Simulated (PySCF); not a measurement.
CH₃BrOZn, SMILES C[O][Zn][Br]. Atoms are numbered in the order given.

```xyz
7

Zn     0.1365     0.4655     0.0000
Br    -0.0878    -1.7604     0.0000
O      0.5059     2.2113     0.0000
C     -0.4725     3.2216     0.0000
H     -1.1372     3.2080     0.8992
H      0.0402     4.2110     0.0000
H     -1.1372     3.2080    -0.8992
```
Charge 0, spin multiplicity 1.

Geometry: PBE-D3(BJ)/def2-SVP. The structure was generated by enumeration; whether it is a known compound was not checked. The values are those of a single conformer.

Calculation: M06-2X/def2-TZVP in PySCF.

ESP charges are fitted to the potential on shells at 1.4 to 2.0 van der Waals radii. Atomic charges (e):

```csv
atom,Löwdin,meta-Löwdin,Mulliken,ESP fit,IAO
Zn1,0.19,1.30,0.72,0.79,1.40
Br2,0.09,-0.62,-0.32,-0.36,-0.67
O3,-0.18,-0.87,-0.56,-0.56,-0.92
C4,-0.41,-0.09,-0.21,-0.03,-0.17
H5,0.10,0.09,0.12,0.04,0.11
H6,0.11,0.11,0.13,0.08,0.13
H7,0.10,0.09,0.12,0.04,0.11
```
